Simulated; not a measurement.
Values are calculated unless marked as measured or tabulated.
U III, 90 electrons, occupied as [Xe] 4f14 5d10 5f4 6s1 6p6 7p1 (not the ground configuration). Level of theory: scalar-relativistic Kohn-Sham, PBE, spin-unpolarised, spherical densities, finite nucleus; Fermi nuclear charge, rms radius 5.8571 fm (a radial shooting solver on a logarithmic mesh with Libxc functionals).

Local quantities along the radius. ELF = 1/(1 + alpha^2) is the electron localisation function; alpha = (tau - tau_W)/tau_unif compares the Pauli kinetic energy density with that of the uniform gas; 4 pi r^2 rho is in e/bohr; -r V(r) is the screened charge that the Kohn-Sham potential presents (atomic units); s = |grad rho|/(2 (3 pi^2)^(1/3) rho^(4/3)) is the reduced gradient. tau is taken from the large components.

| r (bohr) | ELF | alpha | 4 pi r^2 rho | -r V(r) | s |
|---|---|---|---|---|---|
| 0.0008851 | 1.000 | 0.02003 | 18.76 | 91.48 | 0.9912 |
| 0.001219 | 0.999 | 0.02314 | 28.39 | 91.26 | 0.8532 |
| 0.001692 | 0.999 | 0.02811 | 42.31 | 90.94 | 0.7528 |
| 0.00233 | 0.999 | 0.03609 | 60.36 | 90.52 | 0.6890 |
| 0.003209 | 0.998 | 0.05002 | 82.28 | 89.94 | 0.6552 |
| 0.004419 | 0.994 | 0.07658 | 105.5 | 89.17 | 0.6497 |
| 0.006086 | 0.983 | 0.1329 | 124.6 | 88.15 | 0.6716 |
| 0.008381 | 0.934 | 0.2664 | 132.8 | 86.80 | 0.7154 |
| 0.01163 | 0.730 | 0.6085 | 127.1 | 85.00 | 0.7464 |
| 0.01602 | 0.406 | 1.211 | 117.3 | 82.72 | 0.6490 |
| 0.02206 | 0.363 | 1.325 | 124.7 | 79.83 | 0.3900 |
| 0.03039 | 0.614 | 0.7934 | 157.3 | 76.27 | 0.2820 |
| 0.04185 | 0.744 | 0.5872 | 180.8 | 71.86 | 0.3765 |
| 0.05763 | 0.539 | 0.9244 | 160.1 | 66.55 | 0.4752 |
| 0.07936 | 0.360 | 1.335 | 144.0 | 60.31 | 0.2902 |
| 0.1102 | 0.652 | 0.7301 | 171.8 | 53.17 | 0.2354 |
| 0.1517 | 0.605 | 0.8075 | 147.3 | 45.51 | 0.4370 |
| 0.2089 | 0.311 | 1.488 | 105.9 | 37.44 | 0.2682 |
| 0.2877 | 0.677 | 0.6915 | 125.1 | 29.59 | 0.2144 |
| 0.3962 | 0.594 | 0.8271 | 86.50 | 22.42 | 0.5002 |
| 0.5456 | 0.317 | 1.467 | 43.45 | 16.45 | 0.4022 |
| 0.7575 | 0.656 | 0.7248 | 35.66 | 11.64 | 0.3814 |
| 1.043 | 0.426 | 1.162 | 19.59 | 7.949 | 0.5925 |
| 1.437 | 0.409 | 1.202 | 10.68 | 5.523 | 0.5351 |
| 1.978 | 0.529 | 0.9430 | 5.477 | 4.070 | 0.8526 |
| 2.724 | 0.122 | 2.687 | 1.475 | 3.166 | 1.609 |
| 3.752 | 0.034 | 5.353 | 0.4581 | 2.743 | 1.239 |
| 5.208 | 0.170 | 2.209 | 0.2229 | 2.589 | 1.962 |
| 7.172 | 0.046 | 4.538 | 0.03875 | 2.417 | 5.564 |
| 9.877 | 0.001 | 32.80 | 0.001399 | 2.181 | 24.01 |

On this mesh the ELF has minima near r = 0.019, 0.079, 0.21, 0.55, 1.2, 3.2 bohr, which separate the shells, and maxima near 0.042 (0.74), 0.13 (0.71), 0.34 (0.71), 0.76 (0.66), 2.0 (0.53), 5.2 (0.17).

Self-consistent cycle (total energy in hartree, residual of the potential): 1: -27944.03629, 2e+01; 2: -27957.34564, 9e+00; 3: -27959.24846, 1e+00; 4: -27958.85514, 4e-01; 5: -27958.88572, 2e-01; 6: -27958.90513, 5e-02; 7: -27958.90630, 1e-03; 8: -27958.90632, 2e-03; 9: -27958.90633, 2e-04; 10: -27958.90633, 8e-05; 11: -27958.90633, 9e-06; 12: -27958.90633, 5e-06; 13: -27958.90633, 2e-08.

The calculation behind this took 0.3 s on one thread (processor not recorded).
